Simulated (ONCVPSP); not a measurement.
## Pseudopotential generation for Ce (Z = 58): ONCV, LDA (Perdew-Wang 92), scalar-relativistic.

Input for ONCVPSP 4.0.1:

```
# ATOM AND REFERENCE CONFIGURATION
# atsym  z   nc   nv     iexc    psfile
  Ce 58.00    9    4  -001012      upf
#
#   n    l    f
    1    0    2.00
    2    0    2.00
    2    1    6.00
    3    0    2.00
    3    1    6.00
    3    2   10.00
    4    0    2.00
    4    1    6.00
    4    2   10.00
    4    3    1.00
    5    0    2.00
    5    1    6.00
    5    2    1.00
#
# PSEUDOPOTENTIAL AND OPTIMIZATION
# lmax
    3
#
#   l,   rc,      ep,       ncon, nbas, qcut
    0    2.30    0.00    3    7    6.70
    1    2.30    0.00    5    9    7.00
    2    4.00    0.00    3    8    3.60
    3    1.70    0.00    5    9   11.40
#
# LOCAL POTENTIAL
# lloc, lpopt,  rc(5),   dvloc0
    4    5    1.45    0.00
#
# VANDERBILT-KLEINMAN-BYLANDER PROJECTORs
# l, nproj, debl
    0    2    2.20
    1    2    3.60
    2    1    1.60
    3    2    1.00
#
# MODEL CORE CHARGE
# icmod, fcfact, rcfact
    3    4.00    1.15
#
# LOG DERIVATIVE ANALYSIS
# epsh1, epsh2, depsh
   -3.00    5.00    0.02
#
# OUTPUT GRID
# rlmax, drl
    6.00    0.01
#
# TEST CONFIGURATIONS
# ncnf
    4
# nvcnf
#   n    l    f
    5
    4    3    1.00
    5    0    2.00
    5    1    6.00
    5    2    1.00
    6    0    2.00
#
    5
    4    3    1.00
    5    0    2.00
    5    1    6.00
    5    2    1.00
    6    0    1.00
#
    4
    4    3    1.00
    5    0    2.00
    5    1    6.00
    5    2    0.00
#
    5
    4    3    1.00
    5    0    2.00
    5    1    6.00
    5    2    1.00
    6    1    1.00
#
```

Command:

```bash
oncvpsp.x < Ce.dat > Ce.out
```

Resulting log (shortened: citation, most of the input echo, consistency checks and plot data are left out):

```
ONCVPSP  (Optimized Norm-Conservinng Vanderbilt PSeudopotential)
scalar-relativistic version 4.0.1

#   n    l    f        energy (Ha)
    1    0    2.00    -1.4789012E+03
    2    0    2.00    -2.3723467E+02
    2    1    6.00    -2.1262263E+02
    3    0    2.00    -5.1441975E+01
    3    1    6.00    -4.3613821E+01
    3    2   10.00    -3.2464626E+01
    4    0    2.00    -1.0774993E+01
    4    1    6.00    -8.2173389E+00
    4    2   10.00    -4.5352433E+00
    4    3    1.00    -6.8057894E-01
    5    0    2.00    -1.9702390E+00
    5    1    6.00    -1.3266144E+00
    5    2    1.00    -5.5224299E-01

Reference configufation results
  iterations    23
  all-electron total energy (Ha)   -8.85323969D+03

Begin loop to  construct optimized pseudo wave functions
and semi-local pseudopoentials for all angular momenta

WARNING wellstate: moderately localized bound state found for n= 6 l=  0
WARNING scattering state with energy  0.05000000
WARNING will be used for the first projector

   Wellstate for l =  0  n =  7
     eigenvalue =   0.0500
     asymptotic potential =   0.5500
     half-point radius =  5.9508

Calculating optimized projector #   1

 for l=   0

    Fraction of norm inside rc  0.931063
    Optimizing pswf for qcut=   6.70 a_B^-1,  ecut=  22.48 Ha
    Residual kinetic energy error=  2.30D-08 Ha
 ERROR pspot:  first pseudo wave function has node,          program will stop
 ERROR pspot: try changing psp parameters for this l
```

The run stopped because the optimised pseudo-wave of the first projector has a node, so the radial equation cannot be inverted for a potential.

The run took about 0.27 s on one core of a shared server CPU.
